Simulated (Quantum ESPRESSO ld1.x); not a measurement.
All-electron atom: the mendelevium ion Md50+ in [Kr] 4d10 4f5.

All-electron calculation, Dirac Kohn-Sham, relativistic LDA (MacDonald-Vosko exchange, VWN5 correlation), spin-unpolarised, spherical densities, point nucleus; open shells fill j = l - 1/2 first. Program: ld1.x of Quantum ESPRESSO 7.5.

Energy parts (hartree):
total: -34085.17
kinetic: 44762.34
electron-nucleus: -86192.64
Hartree: 7704.47
exchange-correlation: -359.34

Orbitals (lengths in bohr, moments of r in powers of bohr):
orbital  occ.  eigenvalue (hartree)       <r^4>  <1/r>
1s1/2       2            -5415.1389   1.184e-07  147.2
2s1/2       2            -1118.6108  0.00001525  38.02
2p1/2       2            -1084.0176   8.482e-06  37.76
2p3/2       4             -861.1240  0.00001901  25.33
3s1/2       2             -352.5324   0.0005298  13.71
3p1/2       2             -337.1559   0.0004411  13.56
3p3/2       4             -283.8494   0.0007811  10.25
3d3/2       4             -261.0705   0.0004778  10.15
3d5/2       6             -250.8257   0.0005581  9.554
4s1/2       2             -149.2932    0.008772  6.169
4p1/2       2             -142.2864    0.008518  6.057
4p3/2       4             -125.9289     0.01338  4.920
4d3/2       4             -115.4158     0.01218  4.788
4d5/2       6             -112.3330     0.01362  4.580
4f5/2       5              -99.2614    0.009827  4.393
4f7/2       0              -98.3096     0.01032  4.316
5s1/2       0              -81.1064     0.08252  3.318
5p1/2       0              -77.7949     0.08529  3.249
5p3/2       0              -71.2569      0.1203  2.797

The highest occupied level is 4f5/2 at -2701.0 eV. For comparison, the ionisation energy in NIST's Atomic Spectra Database is 2680 eV (theoretical). In exact Kohn-Sham theory the highest level is minus the ionisation energy, but local and semilocal functionals leave it too shallow, through self-interaction and a potential that decays too fast; potentials with the right tail come closer.

Run on one thread of a shared host, so times are rough (Intel(R) Xeon(R) Processor @ 2.60GHz): 0.77 s of CPU time, 0.8 s wall, 38 iterations on 2153 mesh points.

Beside tabulated values, note that spin-unpolarised runs miss the spin-polarisation part of the exchange energy of open shells.
